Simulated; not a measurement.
Isolated molecules relaxed with PBE0-D4/def2-TZVP; ΔE leaves out vibrations. CCSD(T)/CBS adds triple-zeta CCSD(T) − MP2 to the extrapolated MP2 energy (def2 sets, frozen cores). This one scheme is used for every species. Functionals use def2-TZVPP. B3LYP here is the variant with VWN-RPA as its local correlation; programs differ in this. HSE06 is defined as in plane-wave codes. Triplets are unrestricted, without spin–orbit coupling. One conformer a species, not always the lowest.

`CC1(O)[SiH2]S1` → `[CH2]` (triplet) + `OC1[SiH2]S1`  (formal loss of a carbene)

| level | ΔE (eV) | difference from CCSD(T)/CBS |
| --- | --- | --- |
| LDA (SPW92) | 5.48 | 0.80 |
| PBE-D4 | 4.75 | 0.07 |
| revPBE-D4 | 4.63 | -0.05 |
| r2SCAN-D4 | 4.47 | -0.21 |
| B97M-V | 4.70 | 0.02 |
| PBE0-D4 | 4.65 | -0.03 |
| B3LYP-D4 | 4.59 | -0.09 |
| r2SCANh-D4 | 4.44 | -0.24 |
| r2SCAN0-D4 | 4.40 | -0.28 |
| BHLYP-D4 | 4.45 | -0.23 |
| CAM-B3LYP-D4 | 4.62 | -0.06 |
| ωB97X-V | 4.76 | 0.08 |
| ωB97M-V | 4.69 | 0.01 |
| B2PLYP | 4.55 | -0.13 |
| PBE-QIDH | 4.63 | -0.05 |
| PBE | 4.66 | -0.02 |
| revPBE | 4.38 | -0.30 |
| BLYP | 4.41 | -0.27 |
| r2SCAN | 4.44 | -0.24 |
| PBE0 | 4.57 | -0.11 |
| B3LYP | 4.45 | -0.23 |
| r2SCANh | 4.41 | -0.27 |
| r2SCAN0 | 4.38 | -0.30 |
| HSE06 | 4.58 | -0.10 |
| BHLYP | 4.35 | -0.33 |
| CAM-B3LYP | 4.54 | -0.14 |
| LC-ωPBE | 4.51 | -0.17 |
| RPA@PBE/def2-TZVPP | 4.48 | -0.20 |
| MP2/def2-SVP | 4.66 | -0.02 |
| CCSD/def2-SVP | 4.43 | -0.25 |
| CCSD(T)/def2-SVP | 4.54 | -0.14 |
| MP2/def2-TZVPP | 4.72 | 0.04 |
| SCS-MP2/def2-TZVPP | 4.70 | 0.02 |
| CCSD/def2-TZVPP | 4.42 | -0.26 |
| CCSD(T)/def2-TZVPP | 4.56 | -0.12 |
| MP2/def2-QZVPP | 4.79 | 0.11 |
| SCS-MP2/def2-QZVPP | 4.78 | 0.10 |
| HF/CBS(def2) | 3.05 | -1.63 |
| MP2/CBS(def2) | 4.85 | 0.17 |
| CCSD/CBS(def2) | 4.54 | -0.14 |
| CCSD(T)/CBS | 4.68 | 0 |

**Question.** What do rigid-rotor, harmonic-oscillator terms from PBE0-D4/def2-TZVP frequencies (298.15 K, 1 bar) make of the CCSD(T)/CBS value? (An estimate is asked.)

**Answer.** Computed: ΔZPE = -0.28 eV, ΔH = +4.47 eV, ΔS = 165 J/(mol·K), ΔG = +3.95 eV. Open shells count their whole term as degenerate.

Largest T1 diagnostic among the species: 0.013.

From PBE to PBE0 (25 % exact exchange), in def2-TZVPP and without D4, ΔE moves by −0.09 eV. In def2-TZVPP, CCSD(T) changes the Hartree–Fock value by +1.51 eV (the triples alone add +0.14 eV) and MP2 changes it by +1.67 eV. At CCSD(T), def2-SVP lies −0.14 eV from the extrapolated value and def2-TZVPP −0.13 eV.

CCSD(T)/CBS has its own doubt, a few kJ/mol and more with outer-core shells, so smaller differences from it don't rank the levels.

Wall-clock times of runs on species here (3 to 11 atoms): revPBE-D4/def2-TZVPP single point (3 runs), 0.46 to 2.5 s each on 2 to 4 threads; PBE0-D4/def2-TZVPP single point (3 runs), 0.5 to 3.4 s each on 2 to 4 threads; B3LYP-D4/def2-TZVPP single point (3 runs), 0.66 to 4.8 s each on 2 to 4 threads; CCSD(T)/def2-QZVPP single point, 5.5 s on 2 threads; wB97M-V/def2-TZVPP single point (3 runs), 1.6 to 13 s each on 2 to 4 threads; PBE0-D4/def2-TZVP vibrational analysis (3 runs), 1.9 s to 2.3 min each on 2 to 4 threads. They ran on various AMD EPYC and Arm Neoverse processors. The hosts were shared, so the times are rough. The program was a development build.
